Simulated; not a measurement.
Results at the PBE0-D4/def2-TZVP geometry: LUMO energy (ωB97M-V/def2-TZVPP) 1.25 eV; LUMO energy (PBE0/def2-TZVPP) -0.72 eV; LUMO energy (PBE/def2-TZVPP) -1.86 eV.

Each molecule was computed in one conformer, which needn't be the lowest.

(1) Which molecule gave them?
A. `O=CO[SiH2][SiH2]O`
B. `[SiH3]NB[SeH]`
C. `[NH2][AlH][CH2]Cl`
D. `OBB(F)[SiH3]`

## Answers

(1) A. The others give `OBB(F)[SiH3]`: 0.32, -1.66, -2.62; `[SiH3]NB[SeH]`: 1.71, -0.04, -0.97; `[NH2][AlH][CH2]Cl`: 1.31, -0.33, -1.20.

Wall time of a run on species here: PBE0-D4/def2-TZVP vibrational analysis, 2.6 min. It ran on 2 threads of Arm Neoverse V1. Shared host; development build.
